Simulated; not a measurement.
Species: neutral flerovium. Configuration: [Rn] 5f14 6d10 7s2 7p2 (a chosen configuration; the ground configuration is not known).

Method: scalar-relativistic Kohn-Sham, exchange-only LDA, spin-polarised, spherical densities, point nucleus; open shells are filled with parallel spins first (spin-orbit coupling, left out, can overturn this in heavy ions); computed with a radial shooting solver on a logarithmic mesh with Libxc functionals.

Energy parts (hartree):
| part | energy |
|---|---|
| total | -49398.9335 |
| kinetic | 68146.9188 |
| electron-nucleus | -134281.8830 |
| Hartree | 17409.0800 |
| exchange | -673.0493 |

Orbitals (lengths in bohr, moments of r in powers of bohr; <r^-3> diverges for s and p1/2; r(max) is where P^2 peaks):
1s up: occ. 1; eigenvalue (hartree) -7487.932; <r^4> 5.364e-08; r(max) 0.004916
1s down: occ. 1; eigenvalue (hartree) -7487.931; <r^4> 5.364e-08; r(max) 0.004916
2s up: occ. 1; eigenvalue (hartree) -1539.481; <r^4> 6.446e-06; r(max) 0.03275
2s down: occ. 1; eigenvalue (hartree) -1539.481; <r^4> 6.446e-06; r(max) 0.03275
2p up: occ. 3; eigenvalue (hartree) -1128.687; <r^4> 8.429e-06; r(max) 0.03109; <r^-3> 127100
2p down: occ. 3; eigenvalue (hartree) -1128.687; <r^4> 8.429e-06; r(max) 0.03109; <r^-3> 127100
3s up: occ. 1; eigenvalue (hartree) -414.0438; <r^4> 0.0002324; r(max) 0.09551
3s down: occ. 1; eigenvalue (hartree) -414.0436; <r^4> 0.0002324; r(max) 0.09551
3p up: occ. 3; eigenvalue (hartree) -305.0648; <r^4> 0.0003658; r(max) 0.1055; <r^-3> 33740
3p down: occ. 3; eigenvalue (hartree) -305.0647; <r^4> 0.0003658; r(max) 0.1055; <r^-3> 33740
3d up: occ. 5; eigenvalue (hartree) -243.8436; <r^4> 0.0002975; r(max) 0.08759; <r^-3> 2865
3d down: occ. 5; eigenvalue (hartree) -243.8435; <r^4> 0.0002975; r(max) 0.08759; <r^-3> 2865
4s up: occ. 1; eigenvalue (hartree) -119.3246; <r^4> 0.004340; r(max) 0.2122
4s down: occ. 1; eigenvalue (hartree) -119.3244; <r^4> 0.004340; r(max) 0.2122
4p up: occ. 3; eigenvalue (hartree) -84.22115; <r^4> 0.007415; r(max) 0.2408; <r^-3> 9871
4p down: occ. 3; eigenvalue (hartree) -84.22094; <r^4> 0.007415; r(max) 0.2408; <r^-3> 9871
4d up: occ. 5; eigenvalue (hartree) -60.96635; <r^4> 0.009037; r(max) 0.2438; <r^-3> 792.1
4d down: occ. 5; eigenvalue (hartree) -60.96614; <r^4> 0.009037; r(max) 0.2438; <r^-3> 792.1
4f up: occ. 7; eigenvalue (hartree) -39.68714; <r^4> 0.008111; r(max) 0.2048; <r^-3> 186.0
4f down: occ. 7; eigenvalue (hartree) -39.68694; <r^4> 0.008111; r(max) 0.2048; <r^-3> 186.0
5s up: occ. 1; eigenvalue (hartree) -31.58074; <r^4> 0.06169; r(max) 0.4218
5s down: occ. 1; eigenvalue (hartree) -31.58041; <r^4> 0.06169; r(max) 0.4218
5p up: occ. 3; eigenvalue (hartree) -19.84496; <r^4> 0.1180; r(max) 0.4889; <r^-3> 2873
5p down: occ. 3; eigenvalue (hartree) -19.84460; <r^4> 0.1180; r(max) 0.4889; <r^-3> 2873
5d up: occ. 5; eigenvalue (hartree) -11.31223; <r^4> 0.2001; r(max) 0.5373; <r^-3> 204.6
5d down: occ. 5; eigenvalue (hartree) -11.31174; <r^4> 0.2001; r(max) 0.5373; <r^-3> 204.6
5f up: occ. 7; eigenvalue (hartree) -3.55345; <r^4> 0.4525; r(max) 0.5888; <r^-3> 35.83
5f down: occ. 7; eigenvalue (hartree) -3.55284; <r^4> 0.4523; r(max) 0.5888; <r^-3> 35.84
6s up: occ. 1; eigenvalue (hartree) -6.02071; <r^4> 1.021; r(max) 0.8295
6s down: occ. 1; eigenvalue (hartree) -6.01992; <r^4> 1.021; r(max) 0.8295
6p up: occ. 3; eigenvalue (hartree) -2.80061; <r^4> 2.700; r(max) 1.015; <r^-3> 602.7
6p down: occ. 3; eigenvalue (hartree) -2.79975; <r^4> 2.686; r(max) 1.015; <r^-3> 603.0
6d up: occ. 5; eigenvalue (hartree) -0.58851; <r^4> 13.44; r(max) 1.298; <r^-3> 25.89
6d down: occ. 5; eigenvalue (hartree) -0.57884; <r^4> 12.33; r(max) 1.295; <r^-3> 26.45
7s up: occ. 1; eigenvalue (hartree) -0.55844; <r^4> 44.01; r(max) 1.882
7s down: occ. 1; eigenvalue (hartree) -0.52746; <r^4> 39.45; r(max) 1.863
7p up: occ. 2; eigenvalue (hartree) -0.11567; <r^4> 426.7; r(max) 2.910; <r^-3> 37.35
7p down: occ. 0; eigenvalue (hartree) -0.05045; <r^4> 533.8; r(max) 2.786; <r^-3> 41.71

The highest occupied level is 7p up at -3.148 eV. Summed over all electrons, <r^2> = 95.10 bohr^2, which gives a Langevin (diamagnetic) susceptibility term of -75.3 x 10^-6 cm^3/mol. The density falls to 0.001 e/bohr^3 at r = 4.89 bohr.

Run time: the run behind this took 0.46 s of wall time on one thread (processor not recorded).
